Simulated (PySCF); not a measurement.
Order these species by their calculated properties.

Each SMILES stands for a single optimised conformer of the isolated species, non-relativistic unless stated. Electronic properties by PySCF.

The conformers computed, where there is a choice (atom-mapped SMILES and torsion angles):
- `[O:1]=[S@@:2]1[C:3]([CH2:4][F:5])=[CH:6][CH:7][C@@H:8]1[F:9]`: S2–C3–C4–F5 173°
- `[CH2:1]=[C:2]([CH3:3])[O:4]/[C:5]=[C:6](/[F:7])[CH2:8][F:9]`: C1–C2–O4–C5 0°, C2–O4–C5–C6 -80°, C5–C6–C8–F9 4°
- `[CH:1]#[C:2][SiH:3][C@@H:4]([F:5])[SiH3:6]`: C2–Si3–C4–F5 167°
- `[CH:1]#[C:2][SiH2:3][C@H:4]([F:5])[SiH2:6]`: C2–Si3–C4–F5 179°
- `[N:1]#[C:2][CH2:3]/[CH:4]=[CH:5]\[C:6](=[O:7])[OH:8]`: C2–C3–C4–C5 123°, C4–C5–C6–O7 3°, H–O8–C6–C5 180°
- `[CH3:1][O:2][GeH2:3][CH:4]([CH3:5])[CH3:6]`: C1–O2–Ge3–C4 180°, O2–Ge3–C4–C5 -64°
- `[CH3:1][C:2]([CH3:3])([CH3:4])[O:5][GeH3:6]`: C1–C2–O5–Ge6 -58°
- `[CH3:1][O:2][CH2:3][C@H:4]([CH3:5])[GeH3:6]`: C1–O2–C3–C4 180°, O2–C3–C4–C5 70°

The conformers of `[O+]=C1CCCN1` [charge +1 and doublet state] and `[SiH3]O[C@H]1CC[O+]([GaH3-])C1` aren't listed.

Problem. Rank by isotropic g value, highest first (unrestricted B3LYP/pcH-1, mean-field spin–orbit at GFN2-xTB geometries).
A. `C=C(C)O/[C]=C(/F)CF` [radical]
B. `F[C@@H]1[S@@](C(CF)=C[CH]1)=O` [radical]
C. `[O+]=C1CCCN1` [radical]
D. `C#C[SiH2][C@H](F)[SiH2]` [radical]
E. `[C@H]([SiH3])([SiH]C#C)F` [radical]

Solution. C (2.00960), D (2.00337), E (2.00302), B (2.00260), A (2.00242).

Problem. By how much do the two ends of that ranking differ?

Solution. By 0.00718, between `[O+]=C1CCCN1` [charge +1 and doublet state] and `C=C(C)O/[C]=C(/F)CF` [doublet state].

Problem. Rank by smallest rotational constant, highest first (GFN2-xTB).
A. `C=C(C)O/[C]=C(/F)CF` [radical]
B. `C#C[SiH2][C@H](F)[SiH2]` [radical]
C. `C#C[SiH][C@@H](F)[SiH3]` [radical]
D. `O=[S@@]1C(CF)=C[CH][C@@H]1F` [radical]
E. `N#CC/C=C\C(=O)O`

Solution. B (1.083 GHz), C (1.030 GHz), E (0.936 GHz), A (0.875 GHz), D (0.768 GHz).

Problem. By how much do the two ends of that ranking differ?

Solution. By 0.315 GHz, between `C#C[SiH2][C@H](F)[SiH2]` [doublet state] and `O=[S@@]1C(CF)=C[CH][C@@H]1F` [doublet state].

Problem. Rank by HOMO–LUMO gap, lowest first (wB97X-D/def2-SVPD at PBE0-D3(BJ)/def2-SVP geometries).
A. `[SiH3]O[C@H]1CC[O+]([GaH3-])C1`
B. `C[O][GeH2][CH](C)C`
C. `[GeH3][O]C(C)(C)C`
D. `COC[C@H](C)[GeH3]`

Solution. A (10.85 eV), C (11.33 eV), D (11.46 eV), B (11.58 eV).

Time and hardware: 10 timed runs behind this (inputs of 12 to 21 atoms) needed 37 s to 10 min of wall time each (median 1.9 min), on one thread of various Arm Neoverse processors. Among them: TDDFT PBE0/def2-SVPD (13 atoms), 61 s; TDDFT wB97X-D/def2-SVPD (4 runs, 18 to 21 atoms), 2.8 to 10 min each. Each time covers all that its run computed. The hosts were shared, so the times are rough.
